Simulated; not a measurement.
Someone proposes this structure and relaxes it. [C2H5Si]+, multiplicity 1.

```xyz
8

C      1.9952    -0.1562     0.1943
Si     0.3023    -0.0195     0.0226
C     -1.5615     0.1100    -0.1509
H      2.4638    -0.8509     0.8581
H      2.6744     0.4926    -0.3828
H     -1.8595     1.1772    -0.3160
H     -1.9466    -0.4932    -0.9703
H     -2.0681    -0.2598     0.7450
```
Charge +1, spin multiplicity 1.

Method: PBE0/def2-TZVP, unrestricted.

After 26 energy evaluations the energy has fallen by 3.58 kcal/mol and the intended bonds are there. The end point (Cs): minimum.

Final geometry:
```xyz
8

C      1.8567    -0.0529     0.2765
Si     0.2876    -0.2829    -0.2968
C     -1.4993     0.0780    -0.1801
H      2.3297    -0.8322     0.8756
H      2.5426     0.5903    -0.2763
H     -1.6204     1.1636    -0.2838
H     -2.0713    -0.4520    -0.9418
H     -1.8256    -0.2118     0.8268
```

No other multiplicity that converged ends lower. At the end point <S²> = 0.00. Bonds are judged by distance (1.2 times the sum of covalent radii, 1.32 for bridging hydrogen, 1.5 where pieces are held stiffly; atoms across a flat four-ring of two O, N, S or halogen bridges, and doubly bridged s-block atoms, are not joined).
